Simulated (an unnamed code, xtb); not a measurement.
System: AuF (charge 0, singlet). SMILES: [Au][F]

Atoms: Au1, F2. Bonds: Au1-F2.

Optimised bond lengths (Å) and angles (degrees) at several levels: GFN-FF with xtb; GFN1-xTB with xtb; B3LYP-D3(BJ)/def2-TZVP with the unnamed code; PBE0/def2-TZVP with the unnamed code; MP2/def2-TZVP with the unnamed code.

| coordinate | GFN-FF | GFN1-xTB | B3LYP-D3(BJ)/def2-TZVP | PBE0/def2-TZVP | MP2/def2-TZVP |
|---|---|---|---|---|---|
| Au1-F2 | 1.912 | 1.888 | 1.956 | 1.939 | … |

Some entries are withheld; supply them.


- Au1-F2, MP2/def2-TZVP: 1.931
